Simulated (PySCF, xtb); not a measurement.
W(O)(NH)(NH2)(Me) (CH6N2OW), SMILES [W](=[O])([NH2])(=[NH])[CH3], multiplicity 1. One conformer was computed; it need not be the lowest.

Harmonic wavenumbers (cm⁻¹) from xtb with GFN2-xTB at its own minimum, in rising order: 63, 152, 163, 175, 184, 232, 326, 437, 457, 491, 559, 574, 581, 615, 633, 830, 885, 1276, 1472, 1478, 1485, 2860, 2866, 2897, 3234, 3277, 3294.

Task: What does B3LYP-D3(BJ)/def2-SVP in PySCF 2.14.0 give at its own minimum? (Estimate from the structure and the level; the computed values follow.)

Result: 177, 192, 203, 208, 224, 276, 407, 531, 540, 561, 648, 656, 666, 706, 729, 966, 1009, 1217, 1414, 1418, 1518, 3020, 3116, 3127, 3533, 3595, 3627. Paired by order, the mean absolute difference is 116 cm⁻¹ and the zero-point energies are 45.0 and 49.0 kcal/mol.
